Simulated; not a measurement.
Species: the neptunium ion Np35+. Configuration: [Kr] 4d10 4f12 (the NIST ground configuration).

Method: non-relativistic Kohn-Sham, LB94 model potential, spin-polarised, spherical densities, point nucleus; open shells are filled with parallel spins first (spin-orbit coupling, left out, can overturn this in heavy ions); relativity is left out, which matters for an element this heavy; computed with a radial shooting solver on a logarithmic mesh with Libxc functionals.

Energy parts (hartree):
| part | energy |
|---|---|
| kinetic | 25754.2005 |
| electron-nucleus | -58546.5169 |
| Hartree | 7458.2751 |
(The LB94 potential has no energy functional, so no total or exchange-correlation energy is given.)

Orbitals (lengths in bohr, moments of r in powers of bohr; <r^-3> diverges for s and p1/2):
1s up: occ. 1; eigenvalue (hartree) -3827.129; <r> 0.01625; <r^2> 0.0003525
1s down: occ. 1; eigenvalue (hartree) -3827.129; <r> 0.01625; <r^2> 0.0003525
2s up: occ. 1; eigenvalue (hartree) -700.6825; <r> 0.06793; <r^2> 0.005402
2s down: occ. 1; eigenvalue (hartree) -700.6874; <r> 0.06793; <r^2> 0.005402
2p up: occ. 3; eigenvalue (hartree) -679.9405; <r> 0.05725; <r^2> 0.003962; <r^-3> 29250
2p down: occ. 3; eigenvalue (hartree) -679.9441; <r> 0.05725; <r^2> 0.003962; <r^-3> 29250
3s up: occ. 1; eigenvalue (hartree) -208.0955; <r> 0.1685; <r^2> 0.03232
3s down: occ. 1; eigenvalue (hartree) -208.0577; <r> 0.1685; <r^2> 0.03230
3p up: occ. 3; eigenvalue (hartree) -197.8753; <r> 0.1597; <r^2> 0.02943; <r^-3> 6671
3p down: occ. 3; eigenvalue (hartree) -197.8447; <r> 0.1596; <r^2> 0.02942; <r^-3> 6675
3d up: occ. 5; eigenvalue (hartree) -178.7575; <r> 0.1382; <r^2> 0.02221; <r^-3> 1217
3d down: occ. 5; eigenvalue (hartree) -178.7432; <r> 0.1382; <r^2> 0.02220; <r^-3> 1218
4s up: occ. 1; eigenvalue (hartree) -81.47505; <r> 0.3533; <r^2> 0.1400
4s down: occ. 1; eigenvalue (hartree) -81.35970; <r> 0.3535; <r^2> 0.1402
4p up: occ. 3; eigenvalue (hartree) -76.70510; <r> 0.3513; <r^2> 0.1394; <r^-3> 1808
4p down: occ. 3; eigenvalue (hartree) -76.58869; <r> 0.3514; <r^2> 0.1395; <r^-3> 1805
4d up: occ. 5; eigenvalue (hartree) -67.83831; <r> 0.3438; <r^2> 0.1352; <r^-3> 308.6
4d down: occ. 5; eigenvalue (hartree) -67.71939; <r> 0.3440; <r^2> 0.1353; <r^-3> 308.1
4f up: occ. 7; eigenvalue (hartree) -55.68526; <r> 0.3222; <r^2> 0.1194; <r^-3> 82.79
4f down: occ. 5; eigenvalue (hartree) -55.56940; <r> 0.3223; <r^2> 0.1195; <r^-3> 82.84

The highest occupied level is 4f down at -1512.1 eV. For comparison, the ionisation energy in NIST's Atomic Spectra Database is 1430 eV (theoretical). In exact Kohn-Sham theory the highest level is minus the ionisation energy; the functional's error, spin-orbit coupling or QED terms that a run lacks, the filling of open shells and the uncertainty of a tabulated value can all part the two. Summed over all electrons, <r^2> = 4.401 bohr^2, which gives a Langevin (diamagnetic) susceptibility term of -3.49 x 10^-6 cm^3/mol.

Cost: the calculation behind this took 0.35 s on one thread (processor not recorded).
